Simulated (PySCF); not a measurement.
**Vertical ionisation of several complexes**

Computed with PySCF 2.14.0, PBE0, def2-SVP on the ligands and scalar-relativistic core potentials on the metal (def2; Stuttgart 1997 for actinides; CRENBL for Ra), no spin-orbit coupling, vacuum. One electron is taken off at the relaxed geometry; the lower of the one or two spin states computed is given. Charges are Mulliken's.

```csv
compound,state,point group,M–first ligand (Å),ionisation energy (eV),−ε(HOMO) (eV),state after,change of charge on M (e),spin on M after (e)
[Tl(CH3)2]+,singlet,D3h,2.140,15.54,13.41,doublet,0.23,0.16
[ThH3(H2O)]+,singlet,Cs,2.008,14.48,12.23,doublet,0.41,0.23
[Hf(NH2)3]+,singlet,nearly C3v,1.983,14.43,12.45,doublet,0.23,-0.19
[Lu(OH)2]+,singlet,C2v,1.890,16.20,13.76,doublet,0.38,-0.09
[Pb(SH)3(NH3)]+,singlet,C1,2.469,13.69,11.89,doublet,0.05,-0.07
```

**Question.** What follows for compound [Hg(Cp)]+, state singlet, point group Cs, M–first ligand (Å) 2.271?

**Answer.** ionisation energy (eV): 13.43, −ε(HOMO) (eV): 11.58, state after: doublet, change of charge on M (e): 0.30, spin on M after (e): 0.00.

One start shape was tried for each compound. Distances are means of the shortest metal–ligand contacts. Open shells may have lower solutions than those found. Not shown here to be minima: [Pb(SH)3(NH3)]+. Ligands: Cp cyclopentadienyl.

Time and hardware: 19 timed runs behind this (inputs of 5 to 11 atoms) needed 2.7 s to 8 min of wall time each (median 24 s), on 2 threads of various Arm Neoverse and Intel Xeon processors. The hosts were shared with other jobs, which can slow a run.
